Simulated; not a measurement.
Reactions of C2H4F2Ge (`FC=[CH][GeH2][F]`).

Gas-phase electronic energies from the program, PBE0-D4/def2-TZVP geometries. CCSD(T)/CBS is the MP2 limit (def2-TZVPP, def2-QZVPP) plus CCSD(T) − MP2 in def2-TZVPP, frozen cores. This one scheme is used for every species, atoms too. Double bonds are as drawn, so ΔE can hold a change between cis and trans. No spin–orbit coupling; open shells (•) take unrestricted orbitals. Spin–orbit coupling would lower the free atoms: a little for C, F; clearly for Ge. For Ge outer-core shells are correlated without core-valence functions, so the limit isn't a true one: a few kJ/mol of doubt a bond, and 10 to 20 or more in all where bonds break to atoms. Scalar relativity is left out up to krypton. One conformer a species, not always the lowest.

Task: Order these by ΔE at CCSD(T)/CBS, lowest first. (Estimate.)
A. `F/C=[CH]\[GeH2][F]` → 2 C• + 2 F• + Ge• + 4 H•
B. `F/C=[CH]\[GeH2][F]` + `BCC#C` → `B[CH2][GeH2][F]` + `C#C/C=C/F`
C. `F/C=[CH]\[GeH2][F]` + `C[SiH3]` → `[F][GeH2][CH2][SiH3]` + `C=CF`
D. `F/C=[CH]\[GeH2][F]` + `CCl` → `[CH3][GeH2][F]` + `F/C=C/Cl`
E. `F/C=[CH]\[GeH2][F]` → `F/C=C/F` + `[GeH2]`
F. `F/C=[CH]\[GeH2][F]` + `O[SiH2][AlH2]` → `F/C=[CH]/[GeH3]` + `O[SiH2][AlH][F]`
G. `F/C=[CH]\[GeH2][F]` + H₂ → `F/C=[CH]/[GeH3]` + H–F
H. `F/C=[CH]\[GeH2][F]` + `C#CN` → `[NH2][GeH2][F]` + `C#C/C=C/F`

Result: F (-134.1 kJ/mol), H (-74.8 kJ/mol), B (-25.7 kJ/mol), C (-2.3 kJ/mol), D (+7.7 kJ/mol), G (+36.2 kJ/mol), E (+327.2 kJ/mol), A (+3331.6 kJ/mol).

Largest T1 diagnostic: 0.013, for `C#C/C=C/F`.

Wall times of runs on species here (2 to 11 atoms): PBE0-D4/def2-TZVPP single point (19 runs), 0.05 to 4 s each; PBE0-D4/def2-TZVP relaxation (19 runs), 0.15 s to 3.6 min each; MP2/def2-QZVPP single point (12 runs), 4.3 to 25 s each; PBE0-D4/def2-TZVP vibrational analysis (15 runs), 0.15 s to 1.9 min each. They ran on 2 to 4 threads of various AMD EPYC, Arm Neoverse and Intel Xeon processors (where recorded). Some hosts were shared, so the times are rough. The program was a development build.
